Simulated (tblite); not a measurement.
Species: C₃H₇OSSi (doublet state).
Z-matrix (Å and degrees, GFN2-xTB geometry), rows numbered from 1:
```
O 
Si  1  1.5291
C   2  2.0003  1  102.43
C   3  1.5040  2  106.06  1   -50.50
S   4  1.8152  3   91.86  2    91.31
C   3  1.5039  2  106.08  1    50.67
H   2  1.4676  1  120.93  3  -107.75
H   2  1.4670  1  120.88  3   108.01
H   3  1.0848  2  111.15  1  -179.90
H   4  1.0925  3  113.48  2  -155.95
H   4  1.0864  3  118.06  2   -25.98
H   6  1.0925  3  113.43  2   156.06
H   6  1.0863  3  118.03  2    26.05
```

The geometry is computed with GFN2-xTB (gas phase). This method treats the open shell by occupation alone, without spin polarisation.

Masses are those of the commonest isotopes; rigid-rotor values at the optimised geometry. The values belong to one conformer with, in the numbering `[O:1][SiH2:2][CH:3]1[CH2:4][S:5][CH2:6]1`, O1–Si2–C3–C4 -50°, Si2–C3–C4–S5 91°, C3–C4–S5–C6 15°, C4–S5–C6–C3 -15°, Si2–C3–C6–S5 -91°.

(1) What are A, B and C (MHz)?

(2) What kind of rotor is it?

(3) Is it planar, by Δ = Ic − Ia − Ib?

(4) Give the other two planar moments, Paa and Pbb, and the rms extents of the mass along the axes.

(5) Give the coordinates in the principal-axis frame, origin at the centre of mass.

(6) Where do the levels up to J = 4 lie, in MHz?

## Answers

(1) Ia = 118.98, Ib = 267.18, Ic = 296.16 u·Å²; 505379 MHz·u·Å²/I gives A = 4248, B = 1892, C = 1706 MHz.

(2) An asymmetric top: κ = (2 × 1892 − 4248 − 1706)/(4248 − 1706) = -0.85.

(3) Not planar: Δ = Ic − Ia − Ib = -90.00 u·Å². For a rigid frame Δ = −2 Σ m c², so Σ m c² = 45.00 u·Å² lies off the ab plane: 15.08 from hydrogen and 29.92 from heavier atoms. The atom farthest from that plane is 1.95 Å away.

(4) Paa = Σ m a² = (Ib + Ic − Ia)/2 = 222.18 and Pbb = Σ m b² = (Ia + Ic − Ib)/2 = 73.98 u·Å². With the mass M = 119.00 u, the rms extents √(P/M) along a, b and c are 1.37, 0.79, 0.61 Å.

(5) The sense of each axis is arbitrary; atoms in the order of the calculation.
```
atom  mass (u)   a (Å)   b (Å)   c (Å)
  O1    15.995   1.255   1.296   0.000
 Si2    27.977   1.738  -0.154  -0.001
  C3    12.000   0.021  -1.180   0.001
  C4    12.000  -0.807  -0.604   1.117
  S5    31.972  -1.588   0.593  -0.001
  C6    12.000  -0.808  -0.608  -1.116
  H7     1.008   2.342  -0.749   1.198
  H8     1.008   2.344  -0.746  -1.198
  H9     1.008   0.204  -2.250   0.003
 H10     1.008  -1.557  -1.297   1.506
 H11     1.008  -0.288  -0.132   1.947
 H12     1.008  -1.559  -1.302  -1.499
 H13     1.008  -0.289  -0.139  -1.947
```

(6) Above 0(0,0):
J = 1: 1(0,1) 3598, 1(1,1) 5954, 1(1,0) 6139
J = 2: 2(0,2) 10783, 2(1,2) 12965, 2(1,1) 13520, 2(2,1) 20588, 2(2,0) 20599
J = 3: 3(0,3) 21535, 3(1,3) 23475, 3(1,2) 24585, 3(2,2) 31382, 3(2,1) 31434, 3(3,1) 43632, 3(3,0) 43632
J = 4: 4(0,4) 35824, 4(1,4) 37476, 4(1,3) 39324, 4(2,3) 45766, 4(2,2) 45921, 4(3,2) 58043, 4(3,1) 58046, 4(4,1) 75166, 4(4,0) 75166
The levels of one J sum to (2J + 1)J(J + 1)(A + B + C)/3.

For this open shell read J as N, the rotation without spin; fine and hyperfine splittings come on top. Its GFN2-xTB frequencies are all real (lowest 42 cm⁻¹). These are rigid-rotor constants of the computed structure; measured ground-state constants (B0) also hold zero-point vibration.

Wall-clock times with 13 atoms in the input: GFN2-xTB harmonic vibrations run, 0.34 s; GFN2-xTB geometry optimisation, 0.55 s. They ran on one thread of Arm Neoverse V2. Each time covers all that its run computed. The hosts were shared with other jobs.
